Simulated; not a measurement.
Rf+, configuration [Rn] 5f14 6d1 7s2. Method: scalar-relativistic Kohn-Sham, LDA (Slater exchange, Perdew-Wang correlation), spin-polarised, spherical densities, finite nucleus; open shells are filled with parallel spins first (spin-orbit coupling, left out, can overturn this in heavy ions); Fermi nuclear charge, rms radius 5.95 fm (estimated from 0.836 A^(1/3) + 0.57 fm); computed with a radial shooting solver on a logarithmic mesh with Libxc functionals.

Normalised radial functions P(r) = r R(r), r in bohr:

r,5f down,7s up,7s down
0.001061,0.0000,0.0371,0.0366
0.001245,0.0000,0.0402,0.0396
0.001462,0.0000,0.0432,0.0426
0.001701,0.0000,0.0461,0.0454
0.001997,0.0000,0.0489,0.0482
0.002343,0.0000,0.0514,0.0507
0.002728,0.0000,0.0534,0.0527
0.003201,0.0000,0.0548,0.0541
0.003727,0.0000,0.0553,0.0545
0.004373,0.0000,0.0546,0.0538
0.005132,0.0000,0.0523,0.0516
0.005974,0.0001,0.0483,0.0477
0.007011,0.0001,0.0419,0.0413
0.008228,0.0002,0.0329,0.0324
0.009578,0.0003,0.0218,0.0215
0.01124,0.0005,0.0073,0.0072
0.01319,0.0009,-0.0096,-0.0094
0.01536,0.0015,-0.0271,-0.0267
0.01802,0.0025,-0.0458,-0.0452
0.02115,0.0043,-0.0628,-0.0620
0.02462,0.0072,-0.0748,-0.0738
0.02889,0.0121,-0.0800,-0.0789
0.0339,0.0200,-0.0745,-0.0735
0.03947,0.0318,-0.0573,-0.0565
0.04632,0.0508,-0.0263,-0.0259
0.05435,0.0790,0.0150,0.0148
0.06327,0.1173,0.0574,0.0566
0.07425,0.1724,0.0946,0.0934
0.08644,0.2402,0.1112,0.1097
0.1014,0.3269,0.0981,0.0968
0.119,0.4234,0.0498,0.0492
0.1386,0.5129,-0.0205,-0.0203
0.1626,0.5862,-0.0982,-0.0969
0.1908,0.6129,-0.1476,-0.1455
0.2222,0.5716,-0.1417,-0.1398
0.2607,0.4396,-0.0706,-0.0696
0.306,0.2131,0.0465,0.0459
0.3562,-0.0734,0.1558,0.1537
0.418,-0.4111,0.2129,0.2100
0.4905,-0.7308,0.1720,0.1696
0.5711,-0.9660,0.0462,0.0454
0.6701,-1.1039,-0.1298,-0.1282
0.7864,-1.1204,-0.2773,-0.2736
0.9155,-1.0406,-0.3320,-0.3272
1.074,-0.8897,-0.2716,-0.2671
1.261,-0.7079,-0.1028,-0.1001
1.468,-0.5355,0.1173,0.1173
1.722,-0.3746,0.3557,0.3524
2.005,-0.2509,0.5400,0.5341
2.353,-0.1537,0.6540,0.6471
2.761,-0.0872,0.6727,0.6678
3.215,-0.0469,0.6108,0.6100
3.772,-0.0221,0.4880,0.4921
4.427,-0.0092,0.3423,0.3498
5.154,-0.0035,0.2146,0.2227
6.048,-0.0011,0.1129,0.1194
7.097,-0.0003,0.0499,0.0539
8.262,-0.0001,0.0192,0.0212
9.696,0.0000,0.0057,0.0065

5f down: eigenvalue -26.014 eV, 1 radial node at r = 0.343 bohr, <r> = 0.939 bohr, 90 % of the charge inside 1.47 bohr. 7s up: eigenvalue -12.960 eV, 6 radial nodes at r = 0.0121, 0.0514, 0.133, 0.288, 0.596, 1.36 bohr, <r> = 3.00 bohr, 90 % of the charge inside 4.33 bohr. 7s down: eigenvalue -12.495 eV, 6 radial nodes at r = 0.0121, 0.0514, 0.133, 0.288, 0.596, 1.36 bohr, <r> = 3.03 bohr, 90 % of the charge inside 4.38 bohr.

The run behind this needed 0.36 s on one thread (processor not recorded).
